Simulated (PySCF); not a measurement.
H₄O, SMILES [OH4+2], charge +2. Heavy atoms are numbered as in [OH4+2:1]. Hydrogens are named by the atom that carries them.

Coordinates come from a r2SCAN-D4/def2-TZVPD optimisation.

These are PySCF with PBE0/def2-TZVPD values and carry that method's errors.

Mulliken values depend strongly on the basis, most of all with diffuse functions as here. Atomic charges (e), one atom of each kind:

```tsv
atom	Mulliken	meta-Löwdin	IAO
O1 (OH4)	-0.41	-0.20	-0.30
H on O1	0.60	0.55	0.57
```
